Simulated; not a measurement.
Reactions of C$_{5}$H$_{6}$O, SMILES `Cc1ccco1`.

Program: an electronic-structure code. Geometries: PBE0-D4/def2-TZVP. ΔE: electronic, gas phase. CBS: MP2 limit from def2 TZ/QZ plus the TZ coupled-cluster correction, frozen cores. This one scheme is used for every species, atoms too. DFT in def2-TZVPP. B3LYP here is the variant with VWN-RPA as its local correlation; programs differ in this. No spin–orbit coupling; open shells (•) take unrestricted orbitals. Spin–orbit coupling would lower the free atoms: a little for C, O. Bonds to Se are less sure, by a few kJ/mol each and by 10 to 20 or more in all where they break to atoms, as the def2 sets lack core-valence functions. Scalar relativity is left out up to krypton. One conformer a species, not always the lowest.

```csv
reaction,ωB97X-V (eV),B3LYP-D4 (eV)
`Cc1ccco1` + `NC(F)S` → `CSC(N)F` + `c1ccoc1`,0.10,0.12
`Cc1ccco1` → `C=C1OC=C1C`,1.96,1.93
`Cc1ccco1` → `[CH2]` (triplet) + `c1ccoc1`,4.84,4.66
`Cc1ccco1` → 5 C• + 6 H• + O•,56.15,56.13
`Cc1ccco1` + `C=C` → `C=Cc1ccco1` + CH₄,-0.28,-0.38
`Cc1ccco1` + `OC[SeH]` → `C[Se]CO` + `c1ccoc1`,0.15,0.16
`Cc1ccco1` → `C=C1C=C1OC`,3.15,3.08
`Cc1ccco1` + H₂ → `c1ccoc1` + CH₄,-0.49,-0.50
`Cc1ccco1` → `C#CCC(C)=O`,1.43,1.34
`Cc1ccco1` → `CC(C)=C=C=O`,1.41,1.09
```

Problem. Give the CCSD(T)/CBS values in the same order. (Estimate.)

Solution. Computed: 0.10, 1.91, 4.72, 55.96, -0.30, 0.13, 3.23, -0.49, 1.31, 1.33 eV.

Largest T1 diagnostic: 0.016, for `CC(C)=C=C=O`.

Wall times of runs on species here (2 to 13 atoms): PBE0-D4/def2-TZVPP single point (15 runs), 0.05 to 32 s each on 2 to 4 threads, plus one NVIDIA H100 GPU for one of the runs; PBE0-D4/def2-TZVP vibrational analysis (10 runs), 0.15 s to 4.6 min each on 2 to 4 threads, plus one NVIDIA H100 GPU for 2 of the runs. They ran on various AMD EPYC, Arm Neoverse and Intel Xeon processors (where recorded). Some hosts and some GPUs were shared with other jobs. The program was a development build.
